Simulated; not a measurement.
Species: C4H10Zn, net charge 0, singlet state. 
Coordinates optimised at B3LYP-D3(BJ)/def2-TZVP:
SMILES: C[CH2][Zn][CH2]C
```xyz
15

Zn    -0.3638    -0.1415    -0.0001
C     -0.3895    -0.0641     1.9702
C      0.9475     0.3107     2.6262
H     -0.7266    -1.0380     2.3391
H     -1.1645     0.6496     2.2674
H      0.8731     0.3374     3.7181
H      1.7367    -0.4028     2.3772
H      1.2958     1.2955     2.3057
C     -0.3290    -0.2155    -1.9705
C      0.9102     0.4121    -2.6254
H     -1.2354     0.2746    -2.3399
H     -0.4177    -1.2652    -2.2680
H      0.8742     0.3425    -3.7174
H      1.0095     1.4713    -2.3761
H      1.8322    -0.0785    -2.3044
```
Charge 0, spin multiplicity 1.

Property: vertical ionisation energy (to the doublet state of charge +1; each state is the SCF solution reached for its spin; the UHF <S^2> is 0.88 for the doublet (pure: 0.75)), in eV. Correlated levels leave the core frozen unless marked. UHF or UKS for open shells. No spin-orbit coupling. Frozen are the shells of the preceding noble gas and the d and f shells that filled before the atom's block. Non-relativistic. Basis-set limits of correlation are two-point, X^-3; Hartree-Fock from the larger set. The bracket is a focal-point correction in the basis named.

```
level                 program  vertical ionisation energy (eV)
--------------------  -------  -------------------------------
PBE/def2-TZVPD        unnamed                             8.15
B3LYP/def2-TZVPD      unnamed                             8.32
PBE0/def2-TZVPD       unnamed                             8.32
CAM-B3LYP/def2-TZVPD  unnamed                             8.53
wB97M-V/def2-TZVPD    unnamed                             8.61
B2PLYP/def2-TZVPD     unnamed                             8.43
MP2/def2-TZVPPD       unnamed                             8.84
```

Predict the RI-MP2/CBS(def2-TZVPPD,def2-QZVPPD)+[CCSD(T)-MP2]/def2-TZVPPD result.

8.70 eV, so MP2/def2-TZVPPD differs from it by 0.14 eV.
